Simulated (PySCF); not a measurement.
Computed XPS line lists of a few unrelated compounds.

Method used: delta-SCF UKS SCAN, pcX-2 on the ionised atom, pcseg-1 elsewhere, spin-free X2C in PySCF 2.14.0. Geometries: PBE0-D3(BJ)/def2-SVP; isolated species, one conformer each.

Line lists (1s up to Mg, 2p3/2 beyond, nothing for Br; areas count atoms within a level, one atom standing for each set equivalent by bonding):
1. C 1s: 291.20 (area 1), 291.30 (area 1), 291.43 (area 1), 293.03 (area 1), 294.40 (area 1) eV; O 1s: 537.33 (area 1), 539.23 (area 1) eV
2. B 1s: 196.42 eV; C 1s: 290.41 (area 1), 290.63 (area 1) eV; P 2p3/2: 136.32 eV
3. C 1s: 291.59 (area 1), 291.82 (area 1), 294.98 (area 1) eV; O 1s: 538.49 eV; Cl 2p3/2: 206.18 eV

Structures:
A. `C[C@H]1C=CC(=O)O1`
B. `B(P)(C=C)Br`
C. `C=CC(=O)Cl`

**Question.** Match each list to its structure.

**Answer.** 
- 1 = A: no other candidate has this set of levels. C 1s: 291.20 alkene CH carbon, 291.30 methyl carbon, 291.43 alkene CH carbon, 293.03 sp3 carbon bound to oxygen, 294.40 ester carbonyl carbon; O 1s: 537.33 ester carbonyl oxygen, 539.23 ester single-bonded oxygen.
- 2 = B: no other candidate has this set of levels. B 1s: 196.42 three-coordinate boron; C 1s: 290.41 alkene CH carbon, 290.63 terminal =CH2 carbon; P 2p3/2: 136.32 three-coordinate phosphorus.
- 3 = C: no other candidate has this set of levels. C 1s: 291.59 terminal =CH2 carbon, 291.82 alkene CH carbon, 294.98 acyl halide carbon; O 1s: 538.49 carbonyl oxygen; Cl 2p3/2: 206.18 chlorine bonded to C.

The 2p values add to the ΔSCF energy of one spin-free hole a correction within the shell (spin–orbit coupling, ligand field).

Time and hardware: 3 timed runs behind this (inputs of 8 to 13 atoms) needed 13 to 38 s of wall time each, on one thread of Intel Xeon 6975P-C (where recorded). Some hosts were shared, so the times are rough.
